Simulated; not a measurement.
**A barrier at the coupled-cluster level**

Start structure (SiN2H10O, singlet), relaxed at PBE0-D4/def2-TZVP:

```
14
angstrom
Si -0.3490 -0.4179 -1.8709
H 1.1154 -0.6781 -1.8315
H -0.8762 -0.6579 -3.2401
H -0.9663 -1.4802 -1.0009
N -0.6481 1.1990 -1.4212
H 0.6000 0.7166 1.5098
O 0.6465 1.6548 1.2208
H -0.2213 -1.4393 1.0381
N 0.2565 -1.0812 1.8590
H -1.5424 1.6167 -1.6191
H -0.2524 1.5405 -0.5475
H 1.5766 1.8876 1.2220
H 1.0422 -1.6939 2.0406
H -0.3814 -1.1668 2.6411
```

The step: SiNH₅ ([NH2][SiH3]) + H₂O + NH₃ → SiNH₅O ([NH2][SiH2][OH]) + NH₃ + H₂; bonds formed: Si1–O7, H2–H8, H6–N9; bonds broken: Si1–H2, H6–O7, H8–N9. Computed with an electronic-structure code (basis: def2-TZVPP and def2-QZVPP); correlated methods freeze the cores. Extrapolation: Hartree–Fock as exp(−7.88 √X), correlation as X^−2.97. Energies below are by CCSD(T) at an estimated basis limit (MP2 extrapolated from triple and quadruple zeta, plus CCSD(T) − MP2 in triple zeta).

Task: What are the electronic barrier and the energy of the step, from the start structure to the end structure? (Judge from chemistry; the value comes from the calculation.)

Result: The calculation gives: Barrier 127.1 kJ/mol; step energy -52.0 kJ/mol (downhill); reverse barrier, their difference, 179.1 kJ/mol. Barrier and step energy count from the start structure, the reverse barrier from the end structure.

The saddle point: One imaginary mode of 409i cm⁻¹.
```json
{"pair": "Si1–O7", "start (Å)": "3.85", "saddle (Å)": "1.78", "end (Å)": "1.66"}
{"pair": "H2–H8", "start (Å)": "3.26", "saddle (Å)": "1.49", "end (Å)": "0.75"}
{"pair": "H6–N9", "start (Å)": "1.86", "saddle (Å)": "1.16", "end (Å)": "1.01"}
{"pair": "Si1–H2", "start (Å)": "1.49", "saddle (Å)": "1.65", "end (Å)": "3.98"}
{"pair": "H6–O7", "start (Å)": "0.98", "saddle (Å)": "1.33", "end (Å)": "2.24"}
{"pair": "H8–N9", "start (Å)": "1.02", "saddle (Å)": "1.06", "end (Å)": "2.60"}
```

Zero-point energy (harmonic, PBE0-D4): ZPE is 295.7 kJ/mol at the start and 292.2 kJ/mol at the saddle, so the barrier goes from 127.1 to 123.6 kJ/mol.

T1 diagnostic: at most 0.011.

Labels in which every atom is bracketed show which atoms are joined, not bond orders.

For scale, one of the runs: CCSD(T)/def2-TZVPP, 275 basis functions, launched by `dft run in.yaml --threads 8 --pin off --events-out ev --progress --plain --max-ram 19148MiB`. The run took 83 s on 8 CPU threads of an Arm Neoverse V2 (shared host), with 7.7 GiB of host memory at its peak.
